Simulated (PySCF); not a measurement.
PySCF input for C3H9ClOSi, SMILES CC[Si@](C)(O)Cl, ωB97X/def2-TZVP. Geometry optimised at B3LYP-D3(BJ)/def2-SVP. The structure was generated by enumeration; whether it is a known compound was not checked. One conformer was computed; it need not be the lowest.

```python
import numpy as np
from pyscf import gto, scf, dft, lo
from pyscf.data import radii
from pyscf.prop.polarizability import rks as pol

mol = gto.M(
    atom='''
    C     1.63063503   -1.50762913   -1.17553161
    C     0.82739047   -0.23034163   -1.45513120
    Si   -0.43092314    0.21011954   -0.13534489
    C    -1.73544694   -1.08857286    0.13220070
    O    -1.23088153    1.62615120   -0.49209884
    Cl    0.64504848    0.46242824    1.65355524
    H     0.97326466   -2.38888561   -1.09604693
    H     2.18520016   -1.42451585   -0.22794129
    H     2.35933353   -1.71322456   -1.97564993
    H     0.27710719   -0.31562242   -2.41018025
    H     1.50909814    0.63085607   -1.57494168
    H    -2.31399281   -1.24695202   -0.79230373
    H    -2.43055871   -0.77598323    0.92628543
    H    -1.28099514   -2.04638406    0.42836324
    H    -0.69977662    2.42781004   -0.56563234
    ''',
    basis='def2-TZVP',
    charge=0,
    spin=0,
    max_memory=1600,
    verbose=4,
)
mf = dft.RKS(mol, xc='wb97x').density_fit(auxbasis='def2-universal-jkfit')
mf.grids.level = 3
mf.conv_tol = 1e-10
mf.max_cycle = 100
mf.kernel()
mf.analyze()

# [left out here: the lines that compute and print the populations, bond orders and multipoles]
```

It prints:

```
PySCF version 2.14.0

[INPUT] verbose = 4
[INPUT] num. atoms = 15
[INPUT] num. electrons = 66
[INPUT] charge = 0
[INPUT] spin (= nelec alpha-beta = 2S) = 0
[INPUT] symmetry False subgroup None
[INPUT] Mole.unit = angstrom
[INPUT] Symbol           X                Y                Z      unit          X                Y                Z       unit  Magmom
[INPUT]  1 C      1.630635030000  -1.507629130000  -1.175531610000 AA    3.081453615822  -2.849006153116  -2.221432793669 Bohr   0.0
[INPUT]  2 C      0.827390470000  -0.230341630000  -1.455131200000 AA    1.563541386375  -0.435282595786  -2.749799443310 Bohr   0.0
[INPUT]  3 Si    -0.430923140000   0.210119540000  -0.135344890000 AA   -0.814326715338   0.397068384020  -0.255764774459 Bohr   0.0
[INPUT]  4 C     -1.735446940000  -1.088572860000   0.132200700000 AA   -3.279519420314  -2.057104572035   0.249823116476 Bohr   0.0
[INPUT]  5 O     -1.230881530000   1.626151200000  -0.492098840000 AA   -2.326028983486   3.072980405133  -0.929932033816 Bohr   0.0
[INPUT]  6 Cl     0.645048480000   0.462428240000   1.653555240000 AA    1.218964964267   0.873862725865   3.124766535439 Bohr   0.0
[INPUT]  7 H      0.973264660000  -2.388885610000  -1.096046930000 AA    1.839203654118  -4.514339545815  -2.071228517370 Bohr   0.0
[INPUT]  8 H      2.185200160000  -1.424515850000  -0.227941290000 AA    4.129429829756  -2.691944816602  -0.430746610580 Bohr   0.0
[INPUT]  9 H      2.359333530000  -1.713224560000  -1.975649930000 AA    4.458494208203  -3.237525208278  -3.733437285716 Bohr   0.0
[INPUT] 10 H      0.277107190000  -0.315622420000  -2.410180250000 AA    0.523656696248  -0.596439932572  -4.554580583336 Bohr   0.0
[INPUT] 11 H      1.509098140000   0.630856070000  -1.574941680000 AA    2.851782179691   1.192145196319  -2.976208437362 Bohr   0.0
[INPUT] 12 H     -2.313992810000  -1.246952020000  -0.792303730000 AA   -4.372812665113  -2.356397808273  -1.497237057171 Bohr   0.0
[...]
pop of  0 C 2py           1.05008
pop of  0 C 2pz           1.13140
pop of  0 C 3px           0.00201
pop of  0 C 3py           0.00229
pop of  0 C 3pz           0.00178
pop of  0 C 4px           0.00025
pop of  0 C 4py           0.00028
pop of  0 C 4pz           0.00027
pop of  0 C 3dxy          0.00150
pop of  0 C 3dyz          0.00026
pop of  0 C 3dz^2         0.00109
pop of  0 C 3dxz          0.00124
pop of  0 C 3dx2-y2       0.00030
pop of  0 C 4dxy          0.00015
pop of  0 C 4dyz          0.00008
pop of  0 C 4dz^2         0.00011
pop of  0 C 4dxz          0.00034
pop of  0 C 4dx2-y2       0.00019
pop of  0 C 4f-3          0.00006
pop of  0 C 4f-2          0.00016
pop of  0 C 4f-1          0.00004
pop of  0 C 4f+0          0.00007
pop of  0 C 4f+1          0.00095
pop of  0 C 4f+2          0.00005
pop of  0 C 4f+3          0.00054
pop of  1 C 1s            1.99991
pop of  1 C 2s            1.05190
pop of  1 C 3s            0.00148
pop of  1 C 4s            0.00252
pop of  1 C 5s            0.00021
pop of  1 C 2px           1.14526
pop of  1 C 2py           1.06873
pop of  1 C 2pz           1.17722
pop of  1 C 3px           0.00167
pop of  1 C 3py           0.00203
pop of  1 C 3pz           0.00216
pop of  1 C 4px           0.00088
pop of  1 C 4py           0.00048
pop of  1 C 4pz           0.00069
pop of  1 C 3dxy          0.00108
pop of  1 C 3dyz          0.00056
pop of  1 C 3dz^2         0.00080
pop of  1 C 3dxz          0.00225
pop of  1 C 3dx2-y2       0.00102
pop of  1 C 4dxy          0.00046
pop of  1 C 4dyz          0.00022
pop of  1 C 4dz^2         0.00046
pop of  1 C 4dxz          0.00025
pop of  1 C 4dx2-y2       0.00021
pop of  1 C 4f-3          0.00010
pop of  1 C 4f-2          0.00025
pop of  1 C 4f-1          0.00004
pop of  1 C 4f+0          0.00012
pop of  1 C 4f+1          0.00092
pop of  1 C 4f+2          0.00006
pop of  1 C 4f+3          0.00057
pop of  2 Si 1s           1.99999
pop of  2 Si 2s           1.99970
pop of  2 Si 3s           0.91059
pop of  2 Si 4s           0.00446
pop of  2 Si 5s           0.00033
pop of  2 Si 2px          1.99987
pop of  2 Si 2py          1.99987
pop of  2 Si 2pz          1.99986
pop of  2 Si 3px          0.63983
pop of  2 Si 3py          0.55245
pop of  2 Si 3pz          0.59922
pop of  2 Si 4px          0.01017
pop of  2 Si 4py          0.00606
pop of  2 Si 4pz          0.01061
pop of  2 Si 5px          0.00153
pop of  2 Si 5py          0.00230
pop of  2 Si 5pz          0.00084
pop of  2 Si 6px          0.00012
pop of  2 Si 6py          0.00017
pop of  2 Si 6pz          0.00006
pop of  2 Si 3dxy         0.01111
pop of  2 Si 3dyz         0.01186
pop of  2 Si 3dz^2        0.00946
pop of  2 Si 3dxz         0.01170
pop of  2 Si 3dx2-y2      0.00796
pop of  2 Si 4dxy         0.00390
pop of  2 Si 4dyz         0.00160
pop of  2 Si 4dz^2        0.00271
pop of  2 Si 4dxz         0.00387
pop of  2 Si 4dx2-y2      0.00218
pop of  2 Si 4f-3         0.00082
pop of  2 Si 4f-2         0.00116
pop of  2 Si 4f-1         0.00053
pop of  2 Si 4f+0         0.00106
pop of  2 Si 4f+1         0.00128
pop of  2 Si 4f+2         0.00029
pop of  2 Si 4f+3         0.00074
pop of  3 C 1s            1.99991
pop of  3 C 2s            1.07051
pop of  3 C 3s            0.00147
pop of  3 C 4s            0.00260
pop of  3 C 5s            0.00018
pop of  3 C 2px           1.19027
pop of  3 C 2py           1.18893
pop of  3 C 2pz           1.14371
pop of  3 C 3px           0.00190
pop of  3 C 3py           0.00170
pop of  3 C 3pz           0.00187
pop of  3 C 4px           0.00047
pop of  3 C 4py           0.00075
pop of  3 C 4pz           0.00034
pop of  3 C 3dxy          0.00215
pop of  3 C 3dyz          0.00065
pop of  3 C 3dz^2         0.00143
pop of  3 C 3dxz          0.00107
pop of  3 C 3dx2-y2       0.00028
pop of  3 C 4dxy          0.00014
pop of  3 C 4dyz          0.00024
pop of  3 C 4dz^2         0.00008
pop of  3 C 4dxz          0.00054
pop of  3 C 4dx2-y2       0.00056
pop of  3 C 4f-3          0.00021
pop of  3 C 4f-2          0.00048
pop of  3 C 4f-1          0.00003
pop of  3 C 4f+0          0.00010
pop of  3 C 4f+1          0.00093
pop of  3 C 4f+2          0.00007
pop of  3 C 4f+3          0.00046
pop of  4 O 1s            1.99996
pop of  4 O 2s            1.62869
pop of  4 O 3s            0.00260
pop of  4 O 4s            0.00111
pop of  4 O 5s            0.00008
pop of  4 O 2px           1.75188
pop of  4 O 2py           1.46012
pop of  4 O 2pz           1.87578
pop of  4 O 3px           0.00409
pop of  4 O 3py           0.00406
pop of  4 O 3pz           0.00625
pop of  4 O 4px           0.00086
pop of  4 O 4py           0.00101
pop of  4 O 4pz           0.00035
pop of  4 O 3dxy          0.00508
pop of  4 O 3dyz          0.00048
pop of  4 O 3dz^2         0.00268
pop of  4 O 3dxz          0.00229
pop of  4 O 3dx2-y2       0.00166
pop of  4 O 4dxy          0.00038
pop of  4 O 4dyz          0.00014
pop of  4 O 4dz^2         0.00033
pop of  4 O 4dxz          0.00021
pop of  4 O 4dx2-y2       0.00024
pop of  4 O 4f-3          0.00005
pop of  4 O 4f-2          0.00005
pop of  4 O 4f-1          0.00027
pop of  4 O 4f+0          0.00016
pop of  4 O 4f+1          0.00014
pop of  4 O 4f+2          0.00007
pop of  4 O 4f+3          0.00043
pop of  5 Cl 1s           1.99999
pop of  5 Cl 2s           1.99974
pop of  5 Cl 3s           1.86074
pop of  5 Cl 4s           0.00139
pop of  5 Cl 5s           0.00019
pop of  5 Cl 2px          1.99993
pop of  5 Cl 2py          1.99993
pop of  5 Cl 2pz          1.99992
pop of  5 Cl 3px          1.85085
pop of  5 Cl 3py          1.92876
pop of  5 Cl 3pz          1.69009
pop of  5 Cl 4px          0.00170
pop of  5 Cl 4py          0.00126
pop of  5 Cl 4pz          0.00170
pop of  5 Cl 5px          0.00027
pop of  5 Cl 5py          0.00011
pop of  5 Cl 5pz          0.00051
pop of  5 Cl 6px          0.00014
pop of  5 Cl 6py          0.00009
pop of  5 Cl 6pz          0.00012
pop of  5 Cl 3dxy         0.00098
pop of  5 Cl 3dyz         0.00278
pop of  5 Cl 3dz^2        0.00580
pop of  5 Cl 3dxz         0.00746
pop of  5 Cl 3dx2-y2      0.00118
pop of  5 Cl 4dxy         0.00012
pop of  5 Cl 4dyz         0.00034
pop of  5 Cl 4dz^2        0.00039
pop of  5 Cl 4dxz         0.00038
pop of  5 Cl 4dx2-y2      0.00014
pop of  5 Cl 4f-3         0.00003
pop of  5 Cl 4f-2         0.00018
pop of  5 Cl 4f-1         0.00017
pop of  5 Cl 4f+0         0.00026
pop of  5 Cl 4f+1         0.00062
pop of  5 Cl 4f+2         0.00023
pop of  5 Cl 4f+3         0.00003
pop of  6 H 1s            0.89038
pop of  6 H 2s            0.00323
pop of  6 H 3s            0.00200
pop of  6 H 2px           0.00025
pop of  6 H 2py           0.00061
pop of  6 H 2pz           0.00004
pop of  7 H 1s            0.87962
pop of  7 H 2s            0.00368
pop of  7 H 3s            0.00219
pop of  7 H 2px           0.00026
pop of  7 H 2py           0.00003
pop of  7 H 2pz           0.00062
pop of  8 H 1s            0.88202
pop of  8 H 2s            0.00376
pop of  8 H 3s            0.00209
pop of  8 H 2px           0.00036
pop of  8 H 2py           0.00007
pop of  8 H 2pz           0.00040
pop of  9 H 1s            0.87650
pop of  9 H 2s            0.00343
pop of  9 H 3s            0.00201
pop of  9 H 2px           0.00021
pop of  9 H 2py           0.00004
pop of  9 H 2pz           0.00068
pop of  10 H 1s           0.87825
pop of  10 H 2s           0.00377
pop of  10 H 3s           0.00204
pop of  10 H 2px          0.00039
pop of  10 H 2py          0.00042
pop of  10 H 2pz          0.00009
pop of  11 H 1s           0.86122
pop of  11 H 2s           0.00348
pop of  11 H 3s           0.00208
pop of  11 H 2px          0.00030
pop of  11 H 2py          0.00007
pop of  11 H 2pz          0.00048
pop of  12 H 1s           0.85391
pop of  12 H 2s           0.00416
pop of  12 H 3s           0.00222
pop of  12 H 2px          0.00034
pop of  12 H 2py          0.00008
pop of  12 H 2pz          0.00037
pop of  13 H 1s           0.86190
pop of  13 H 2s           0.00329
pop of  13 H 3s           0.00209
pop of  13 H 2px          0.00014
pop of  13 H 2py          0.00065
pop of  13 H 2pz          0.00009
pop of  14 H 1s           0.63156
pop of  14 H 2s           0.00715
pop of  14 H 3s           0.00606
pop of  14 H 2px          0.00129
pop of  14 H 2py          0.00085
pop of  14 H 2pz          0.00153
 [note: PySCF takes these on meta-Lowdin orbitals]
 ** Mulliken atomic charges  **
charge of    0C =     -0.31641
charge of    1C =     -0.46451
charge of    2Si =      1.18973
charge of    3C =     -0.61404
charge of    4O =     -0.75150
charge of    5Cl =     -0.35850
charge of    6H =      0.10348
charge of    7H =      0.11359
charge of    8H =      0.11129
charge of    9H =      0.11714
charge of   10H =      0.11504
charge of   11H =      0.13237
charge of   12H =      0.13892
charge of   13H =      0.13185
charge of   14H =      0.35156
Dipole moment(X, Y, Z, Debye):  0.31841, -0.25214, -1.81701
Mulliken charges [-0.3649 -0.3173  0.6271 -0.48   -0.5483 -0.2745  0.1148  0.1282  0.1248
  0.122   0.1134  0.1373  0.1491  0.137   0.3313] spin [0. 0. 0. 0. 0. 0. 0. 0. 0. 0. 0. 0. 0. 0. 0.]
lowdin charges [-0.3286 -0.3982 -0.1421 -0.428  -0.1134  0.178   0.1187  0.1212  0.1183
  0.145   0.1432  0.135   0.1378  0.1328  0.1803] spin [0. 0. 0. 0. 0. 0. 0. 0. 0. 0. 0. 0. 0. 0. 0.]
meta_lowdin charges [-0.3164 -0.4645  1.1897 -0.614  -0.7515 -0.3585  0.1035  0.1136  0.1113
  0.1171  0.115   0.1324  0.1389  0.1319  0.3516] spin [0. 0. 0. 0. 0. 0. 0. 0. 0. 0. 0. 0. 0. 0. 0.]
IAO charges [-0.399  -0.5754  1.3382 -0.7489 -0.7977 -0.3759  0.1312  0.1419  0.14
  0.1453  0.1436  0.1602  0.1679  0.1592  0.3695] spin [0. 0. 0. 0. 0. 0. 0. 0. 0. 0. 0. 0. 0. 0. 0.]
bond order C1-C2: Mayer 0.941, Wiberg (Lowdin) 1.306
bond order C1-Si3: Mayer 0.029, Wiberg (Lowdin) 0.155
bond order C2-Si3: Mayer 0.967, Wiberg (Lowdin) 1.093
bond order Si3-C4: Mayer 1.004, Wiberg (Lowdin) 1.189
bond order Si3-O5: Mayer 1.200, Wiberg (Lowdin) 1.634
bond order Si3-Cl6: Mayer 1.119, Wiberg (Lowdin) 1.667
bond order C1-H7: Mayer 0.982, Wiberg (Lowdin) 0.908
bond order C1-H8: Mayer 0.975, Wiberg (Lowdin) 0.906
bond order C1-H9: Mayer 0.978, Wiberg (Lowdin) 0.910
bond order C2-H10: Mayer 0.947, Wiberg (Lowdin) 0.842
bond order C2-H11: Mayer 0.948, Wiberg (Lowdin) 0.843
bond order C4-H12: Mayer 0.945, Wiberg (Lowdin) 0.895
bond order C4-H13: Mayer 0.953, Wiberg (Lowdin) 0.895
bond order C4-H14: Mayer 0.950, Wiberg (Lowdin) 0.897
bond order Si3-H15: Mayer 0.032, Wiberg (Lowdin) 0.105
bond order O5-H15: Mayer 0.875, Wiberg (Lowdin) 1.020
dipole / D [ 0.3184 -0.2521 -1.817 ] traceless quadrupole (Buckingham) / D A [[-2.9196  3.7312 -2.971 ]
 [ 3.7312  5.6547 -1.5002]
 [-2.971  -1.5002 -2.7351]]
ESP charges [-0.2603 -0.1141  0.6662 -0.6519 -0.6502 -0.2585  0.0791  0.0705  0.0806
  0.0581  0.0388  0.1888  0.196   0.1575  0.3993]
Isotropic polarizability 74.1029330663
Polarizability anisotropy 3.75352956566
 [note: in bohr^3; PySCF takes this from the diagonal elements only, so it depends on the axes. The off-diagonal elements (xy -0.62, xz 0.30, yz 2.77) make the rotationally invariant anisotropy larger]
```

Self-consistency was reached.
